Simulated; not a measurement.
Task: Ra III, 86 electrons, occupied as [Xe] 4f14 5d9.5 6s2 6p6 5f0.5 (fractional occupations, a model configuration). All-electron calculation, scalar-relativistic Kohn-Sham, SCAN, spin-polarised, spherical densities, finite nucleus; open shells are filled with parallel spins first (spin-orbit coupling, left out, can overturn this in heavy ions); meta-GGA in the generalised Kohn-Sham scheme; Fermi nuclear charge, rms radius 5.7211 fm. Program: a radial shooting solver on a logarithmic mesh with Libxc functionals. Some entries of the table are withheld. Estimate them.

| orbital | occ. | eigenvalue (eV) | <r> (bohr) | r(max) (bohr) |
|---|---|---|---|---|
| 1s up | 1 | -104253.8 | 0.01456 | 0.008783 |
| 1s down | 1 | -104253.8 | 0.01456 | 0.008783 |
| 2s up | 1 | -19207.89 | 0.06118 | 0.05162 |
| 2s down | 1 | -19207.83 | 0.06118 | 0.05162 |
| 2p up | 3 | -16189.72 | 0.05639 | 0.04363 |
| 2p down | 3 | -16189.66 | 0.05639 | 0.04363 |
| 3s up | 1 | -4792.023 | 0.1577 | 0.1457 |
| 3s down | 1 | -4791.972 | 0.1577 | 0.1457 |
| 3p up | 3 | -3940.089 | 0.1610 | 0.1474 |
| 3p down | 3 | -3940.029 | 0.1610 | 0.1474 |
| 3d up | 5 | -3146.409 | 0.1464 | 0.1205 |
| 3d down | 5 | -3146.326 | 0.1464 | 0.1205 |
| 4s up | 1 | -1195.623 | 0.3437 | 0.3259 |
| 4s down | 1 | -1195.492 | 0.3437 | 0.3259 |
| 4p up | 3 | -915.6831 | 0.3682 | 0.3460 |
| 4p down | 3 | -915.5667 | 0.3682 | 0.3460 |
| 4d up | 5 | -614.9593 | 0.3841 | 0.3501 |
| 4d down | 5 | -614.8279 | 0.3840 | 0.3501 |
| 4f up | 7 | -291.1724 | 0.3877 | 0.3084 |
| 4f down | 7 | -291.0203 | 0.3876 | 0.3084 |
| 5s up | 1 | -261.7346 | 0.7322 | 0.6891 |
| 5s down | 1 | -260.9507 | 0.7318 | 0.6886 |
| 5p up | 3 | -178.1770 | 0.8238 | 0.7648 |
| 5p down | 3 | -177.3252 | 0.8238 | 0.7643 |
| 5d up | 5 | -85.5229 | 0.9898 | 0.8759 |
| 5d down | 4.5 | -84.7531 | 0.9911 | 0.8755 |
| 6s up | 1 | (1) | 1.664 | 1.509 |
| 6s down | 1 | (2) | 1.666 | 1.509 |
| 6p up | 3 | (3) | 2.030 | 1.808 |
| 6p down | 3 | (4) | 2.030 | 1.806 |
| 5f up | 0.5 | -8.8027 | 2.107 | 1.350 |

Result: 
(1) 6s up eigenvalue (eV): -49.3274
(2) 6s down eigenvalue (eV): -49.1625
(3) 6p up eigenvalue (eV): -30.0987
(4) 6p down eigenvalue (eV): -29.8347

Run time: the run behind this took 0.36 s of wall time on one thread of Intel Xeon Platinum 8488C. The host was shared, so the time is rough.
